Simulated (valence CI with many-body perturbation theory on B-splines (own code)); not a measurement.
**Which ion has this spectrum?**

A relativistic CI+MBPT calculation for an atom or ion with 6 electrons gives these levels (eV):

```
J  Parity       E     g
0    even     0.0      
1    even  3207.8  1.45
2    even  3225.1  1.11
2     odd  3615.3  1.46
1     odd  3727.3  1.11
2    even  6474.4  1.28
0    even  6556.0      
2     odd  6789.8  1.53
3     odd  6836.4  1.27
0     odd  6925.4      
1     odd  6953.8  1.29
2     odd  6960.0  1.03
1     odd  6966.4  1.26
2    even  7390.6  1.29
```

The energies are calculated, and their last digits are not significant.

Q: Which is it?
A. Rn80+
B. Th84+
C. Ra82+
D. At79+

A: C. Ra82+, ground level (2s^2 2p1/2^2) J=0.

Timing: the calculation behind this needed 90 s (wall time) on one thread of Arm Neoverse V2. The host was shared with other jobs.
